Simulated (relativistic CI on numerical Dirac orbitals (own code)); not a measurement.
**Sensitivity of the levels of Cm12+ to α and to the nuclear radius**

Method of calculation: Dirac-Coulomb-Breit CI, orbitals from a KLI potential per configuration, derivatives by finite differences, unscaled Slater integrals, QED left out (own radial code, finite nucleus).

Configurations in the expansion (outside the closed core [Xe] 4f14 5d10): 5f2 6s2 6p2, 5f4 6s2, 5f 6s2 6p3, 5f2 6s 6p3, 6s2 6p3 6d, 6s2 6p3 7s, 6s2 6p4, 6s 6p5, 5f2 6p4, 5f 6p5. The list is cut by size and lacks configurations that can hold low levels.

With x = (α/α₀)² − 1 an excitation energy changes as ω = ω₀ + qx; K = 2q/ω₀ is the relative enhancement. Terms are leading LS components, so labels can repeat. The field-shift factor is F = δν/δ⟨r²⟩ for the transition from the lowest level.

Lowest level 5f2 6s2 6p2 3H_4.

| Level | ω₀ (cm⁻¹) | q (cm⁻¹) | K | F (GHz/fm²) |
| --- | --- | --- | --- | --- |
| 5f2 6s2 6p2 3F_2 | 9319.8 | 1526 | 0.328 | 0.573 |
| 5f2 6s2 6p2 3H_5 | 17245.3 | 13860 | 1.61 | 3.32 |
| 5f2 6s2 6p2 3F_4 | 22969.0 | 11220 | 0.977 | 4.96 |
| 5f2 6s2 6p2 3F_3 | 22982.4 | 12770 | 1.11 | 4.19 |
| 5f2 6s2 6p2 3H_6 | 30800.2 | 20890 | 1.36 | 5.4 |
| 5f2 6s2 6p2 3P_0 | 34504.0 | 6961 | 0.403 | -0.261 |
| 5f2 6s2 6p2 3F_2 | 37512.9 | 11730 | 0.625 | 4.89 |
| 5f2 6s2 6p2 3F_4 | 41805.9 | 23290 | 1.11 | 9.6 |
| 5f2 6s2 6p2 3P_1 | 44519.0 | 16690 | 0.75 | 2.66 |
| 5f2 6s2 6p2 3K_6 | 49510.6 | 21040 | 0.85 | 5.84 |
| 5f2 6s2 6p2 3P_2 | 57759.5 | 17290 | 0.599 | 11.5 |
| 5f 6s2 6p3 3G_3 | 58335.0 | -91420 | -3.13 | 60.4 |
| 5f 6s2 6p3 3F_2 | 66459.3 | -82010 | -2.47 | 56.4 |
| 5f 6s2 6p3 3G_4 | 67798.3 | -86680 | -2.56 | 60.3 |
| 5f 6s2 6p3 3D_1 | 70861.3 | -86310 | -2.44 | 57 |
| 5f 6s2 6p3 3D_3 | 80732.3 | -76370 | -1.89 | 63.1 |
| 5f 6s2 6p3 3G_5 | 82095.5 | -76290 | -1.86 | 63.1 |
| 5f2 6s2 6p2 3P_0 | 86747.7 | 15220 | 0.351 | 13.5 |
| 5f 6s2 6p3 3F_4 | 88018.6 | -74990 | -1.7 | 60.7 |
| 5f 6s2 6p3 3F_2 | 95992.2 | -77110 | -1.61 | 63.7 |
| 6s2 6p4 3P_2 | 133906.7 | -156800 | -2.34 | 105 |
| 5f2 6s2 6p2 5I_4 | 139528.6 | 227600 | 3.26 | -149 |
| 5f2 6s2 6p2 5H_3 | 144136.5 | 228100 | 3.17 | -149 |

At this charge transitions that keep the count of f electrons are usually good to a few per cent. Terms inside the open d or f shell come out 10 to 20 % too wide with unscaled integrals. Levels and lines within the n = 5 or 6 shells can be off by up to 10 % or somewhat more, and those that change n by about 2 %, since core polarisation is missing. Levels that differ in their count of f electrons can be misplaced by several ten thousand cm⁻¹, since the correlation energy of f electrons is missing or only estimated; rates across such gaps can be off by orders of magnitude.
